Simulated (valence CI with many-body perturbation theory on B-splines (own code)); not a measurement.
**Lv12+: what the settings do**

Calculated by valence CI with perturbative core correlation (CI+MBPT): four valence electrons over a frozen Dirac-Fock core [Rn] 5f14, radial functions for each j: 6 s, 6 p, 5 d, 5 f, 1 g, with the one-electron correlation potential Σ1 (screened to all orders), the two-electron term Σ2, the three-electron term Σ3, Breit, model QED; selected single and double excitations, second order for the rest, scaled by the run's own slope (own B-spline code, finite nucleus).

No measured levels were compared; by estimate terms of the open shell hold to 2 to 4 % of their energy, and close levels can change places. Only levels of the ground parity were solved; by the run's estimate the other parity begins above the list, which can be wrong where configurations are misplaced. The start configuration was taken from a lighter ion of the sequence.

The reference run has the lowest level (6d3/2^4) J=0 and an ionisation energy of 205.698 eV. Its largest variational space holds 9996 state functions.

Levels are named by their leading jj configuration (3d3/2^4 stands for four electrons in 3d with j = 3/2), which in mixed levels can hold well under half, so a name can repeat and another be missing. Letters in brackets count levels of one name in rising energy.

Changed runs:
A. Breit term on → off
B. size limit of the variational space 10000 → 3000; highest l with Σ1, explicit Σ2 and valence Breit (higher l get mean screening factors) 3 → 0; second order for the rest on → off
C. averaging of valence orbitals over low configurations on → off; orbitals per symmetry with explicit Σ2 and valence Breit (the others get mean screening factors) 5 → 1
D. box radius (bohr) 12.062 → 1.93 (bad on purpose)

Excitation energies of the reference run in cm⁻¹, and shifts in cm⁻¹:

| Level | Reference | A | B | C | D |
| --- | --- | --- | --- | --- | --- |
| (6d3/2^3 6d5/2) J=1 | 49135 | +704 | -2734 | +151 |  |
| (6d3/2^3 6d5/2) J=4 | 64685 | +733 | -2348 | +180 |  |
| (6d3/2^3 6d5/2) J=2 | 64913 | +765 | -2678 | +125 |  |
| (6d3/2^3 6d5/2) J=3 | 69415 | +751 | -2435 | +124 |  |
| (6d3/2^2 6d5/2^2) J=0 [a] | 109582 | +1388 | -6566 | +329 |  |
| (6d3/2^2 6d5/2^2) J=2 [a] | 110249 | +1351 | -5680 | +265 |  |
| (6d3/2^2 6d5/2^2) J=4 [a] | 113520 | +1436 | -5571 | +319 |  |
| (6d3/2^2 6d5/2^2) J=3 [a] | 114591 | +1412 | -5373 | +284 |  |
| (6d3/2^2 6d5/2^2) J=5 | 120747 | +1437 | -5284 | +336 |  |
| (6d3/2^2 6d5/2^2) J=1 | 123033 | +1410 | -6396 | +257 |  |
| (6d3/2^2 6d5/2^2) J=6 | 125339 | +1463 | -5316 | +366 |  |
| (6d3/2^2 6d5/2^2) J=3 [b] | 128565 | +1400 | -5435 | +255 |  |
| Ionisation energy (eV) | 205.698 | +0.127 | +0.226 | +0.106 | -13.895 |

A blank means that the level has no clear partner in that run.

Time and hardware: 5 timed runs behind this needed 58 s to 1.9 min of wall time each (median 93 s), on one thread of Arm Neoverse N1. The hosts were shared with other jobs.
